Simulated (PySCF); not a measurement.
Isomers of C4H9NOSi2. Computed with TDDFT B3LYP/def2-SVPD, vertical, gas phase, core orbitals frozen in the response (PySCF 2.14.0, density-fitted response routines). Geometries: GFN2-xTB; one conformer of each isolated species. Triplets are in the Tamm–Dancoff approximation. 'Strongest' means the level of largest summed f among the lowest 8 singlets; it needn't be the same kind of state in each.

Task: Rank by computed HOMO–LUMO gap, lowest first.
A. `N#C[Si@H]1CC[SiH2]OC1`
B. `C=C[SiH2][C@@H](C#N)O[SiH3]`
C. `[SiH2]1[C@H](CO[SiH2]C1)C#N`
D. `C=CCO[Si@@H]([SiH3])C#N`
E. `N#C[C@H]1CC[SiH2]O[SiH2]1`
F. `N#CC[SiH2]C[SiH2]C=O`

Result: F (4.99 eV), D (6.37 eV), A (6.79 eV), B (7.02 eV), E (7.41 eV), C (7.74 eV).

```tsv
SMILES	gap (eV)	T1 (eV)	LUMO (eV)	f (S1)	f (strongest)	S1 mainly
N#CC[SiH2]C[SiH2]C=O	4.99	2.70	-2.37	0.000	0.01	H→L (94%)
C=CCO[Si@@H]([SiH3])C#N	6.37	4.53	-1.41	0.027	0.05	H→L (93%)
N#C[Si@H]1CC[SiH2]OC1	6.79	5.58	-0.78	0.025	0.03	H→L (79%)
C=C[SiH2][C@@H](C#N)O[SiH3]	7.02	4.36	-1.01	0.002	0.11	H-1→L (55%)
N#C[C@H]1CC[SiH2]O[SiH2]1	7.41	6.22	-0.52	0.005	0.03	H→L (98%)
N#C[C@H]1CO[SiH2]C[SiH2]1	7.74	6.31	-0.39	0.008	0.06	H→L (93%)
```

H and L stand for HOMO and LUMO.

Time and hardware: 6 timed runs behind this (TDDFT B3LYP/def2-SVPD; inputs of 17 atoms) took 68 s to 2.8 min of wall time each (median 2.2 min), on one thread of Arm Neoverse V1 or Intel Xeon at 2.5 GHz. The hosts were shared with other jobs, which can slow a run.
